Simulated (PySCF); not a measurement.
How methods differ on the ionisation energy of Ra⁴²⁺

Ra⁴²⁺ [Kr] 4d10 → Ra⁴³⁺ [Kr] 4d9 [4d3/2^4 4d5/2^5, M_J = 5/2], as a difference of total energies. All numbers are calculated (PySCF 2.14, the two-component X2C-1e Hamiltonian, in an uncontracted even-tempered set (16 s from 5.3 bohr⁻², ratio 2.8; 14 p from 6.9 bohr⁻², ratio 2.8; 9 d from 6.9 bohr⁻², ratio 2.8; 3 f from 31 bohr⁻², ratio 3)). Correlated levels: [Ar] 3d10 frozen; the 90 highest virtual spinors dropped. "Screened" scales the spin-orbit matrix elements by Boettger's factors to mimic the two-electron term; Breit and QED terms are absent.

| method | ionisation energy (eV) |
| --- | --- |
| GHF (spin-free) | 2224.8 |
| GMP2 (spin-free) | 2225.3 |
| GHF (screened spin-orbit) | 2206.4 |
| GMP2 (screened spin-orbit) | 2206.8 |

Breit and QED terms and the two-electron picture change are absent.

The spin-free rows lack the spin-orbit shift.

For comparison: 2208 ± 4 eV (theoretical estimate listed by NIST; NIST Atomic Spectra Database, ionization energies).
